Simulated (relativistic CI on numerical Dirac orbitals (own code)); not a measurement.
One change at a time: Mc LXXIV

Base calculation: Dirac-Coulomb-Breit CI, KLI orbitals optimised for each configuration, QED by a radiative potential, unscaled Slater integrals.

CI space (outside the closed core [Ar] 3d10): 4s²4p⁶4d⁶, 4s²4p⁶4d⁵4f, 4s²4p⁵4d⁷, 4s²4p⁴4d⁸, 4s4p⁶4d⁷, 4s4p⁶4d⁶4f, 4s²4p⁶4d⁵5s, 4p⁶4d⁸, 4s²4p⁶4d⁵5p, 4s²4p⁶4d⁴5s², 4s²4p⁶4d⁵5d, 4s²4p⁴4d⁷5s, 4s²4p⁶4d⁵6s, 4s4p⁶4d⁶5s, 4s4p⁶4d⁵5s², 4p⁶4d⁷5s. Levels of other configurations are missing.

Variants: (1) only the first configuration. Shifts of the energy above 4s²4p⁶4d⁶ ³F4, in eV, for the lowest level and the first level of each name with at least 55 % of one term (blank where a level changes its place among those of its configuration and J or its character, or is not in the variant):

```
         Level     Base    Δ(1)
 4s²4p⁶4d⁶ ³F4    0.000   0.000
 4s²4p⁶4d⁶ ³P0   20.792  +1.363
 4s²4p⁶4d⁶ ³G5  178.534  -0.689
 4s²4p⁶4d⁶ ³H6  178.944  -0.898
 4s²4p⁶4d⁶ ³P1  195.433  +0.432
 4s²4p⁶4d⁶ ³F3  196.362  +0.303
 4s²4p⁶4d⁶ ⁵D2  347.368  -0.460
 4s²4p⁶4d⁶ ⁵D0  348.834  -0.293
 4s²4p⁶4d⁶ ³H5  355.529  -0.871
 4s²4p⁶4d⁶ ¹I6  358.272  -1.047
 4s²4p⁶4d⁶ ¹S0  401.646  +1.313
4s²4p⁵4d⁷ ³P°0  514.606
```

At this charge energies of transitions that change n are usually good to better than 1 %, and those within a shell (Δn = 0) to a few per cent.

Ionisation energy from the two ground configurations alone: base 5648.22 eV.

LS names give the leading component of a level, which can be under half, so a name can repeat, a term be missing and a line seem to break the LS rules.

Run times: of two timed runs behind this, the shorter took 0.07 s of wall time and the longer 2.1 s, on one thread (processor not recorded).
